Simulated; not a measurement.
Reactions of C2H6SiZn (`C=[CH][Zn][SiH3]`).

Calculated with an electronic-structure code (gas phase, PBE0-D4/def2-TZVP geometries, no zero-point term in ΔE). CCSD(T)/CBS is the MP2 limit (def2-TZVPP, def2-QZVPP) plus CCSD(T) − MP2 in def2-TZVPP, frozen cores. This one scheme is used for every species. DFT in def2-TZVPP. For Ga, Ge outer-core shells are correlated without core-valence functions, which leaves a few kJ/mol of doubt a bond. Scalar relativity is left out up to krypton. Each species was taken in one conformer, which may not be the lowest.

```tsv
reaction	ωB97M-V (eV)	PBE0-D4 (eV)
`C=[CH][Zn][SiH3]` + `CS[SiH2]O` → `CS[SiH2]O[SiH3]` + `C=[CH][ZnH]`	-0.81	-0.65
`C=[CH][Zn][SiH3]` + `BSC=C` → `C=[CH][ZnH]` + `BSC(=C)[SiH3]`	0.25	0.33
`C=[CH][Zn][SiH3]` + CH₄ → `C=[CH][Zn][CH3]` + SiH₄	0.46	0.55
`C=[CH][Zn][SiH3]` + `F[CH2][GeH2][Cl]` → `[SiH3][Zn][Cl]` + `C=[CH][GeH2][CH2]F`	-0.82	-0.81
`C=[CH][Zn][SiH3]` + `CC(C)(O)Cl` → `CC(O)([SiH3])Cl` + `C=[CH][Zn][CH3]`	0.38	0.45
`C=[CH][Zn][SiH3]` + `NC(O)(O)F` → `OC(O)(F)N[SiH3]` + `C=[CH][ZnH]`	-0.18	-0.04
`C=[CH][Zn][SiH3]` + `C=CN(C)[SiH2]Cl` → `CN([SiH3])[SiH2]Cl` + `C=[CH][Zn][CH]=C`	-0.36	-0.17
`C=[CH][Zn][SiH3]` + dimethylamine → `CN(C)[SiH3]` + `C=[CH][ZnH]`	-0.20	-0.08
`C=[CH][Zn][SiH3]` + HCl → `[SiH3][Zn][Cl]` + ethylene	-1.72	-1.70
`C=[CH][Zn][SiH3]` + `[CH3][Ga]([Cl])[Cl]` → `C=[CH][Zn][CH3]` + `[SiH3][Ga]([Cl])[Cl]`	0.15	0.14
```

Give the CCSD(T)/CBS values in the same order. (Best estimate.)

The calculation gave: -0.80, 0.26, 0.45, -0.91, 0.37, -0.15, -0.41, -0.17, -1.75, 0.14 eV.

Largest T1 diagnostic: 0.015, for `C=[CH][ZnH]`.

Wall times of runs on species here (2 to 14 atoms): PBE0-D4/def2-TZVPP single point (25 runs), 0.2 to 9 s each on 2 to 4 threads; PBE0-D4/def2-TZVP vibrational analysis (20 runs), 1.5 s to 3.8 min each on 2 to 4 threads, plus one NVIDIA H100 GPU for 2 of the runs. They ran on various AMD EPYC, Arm Neoverse and Intel Xeon processors (where recorded). Some hosts and some GPUs were shared, so the times are rough. The program was a development build.
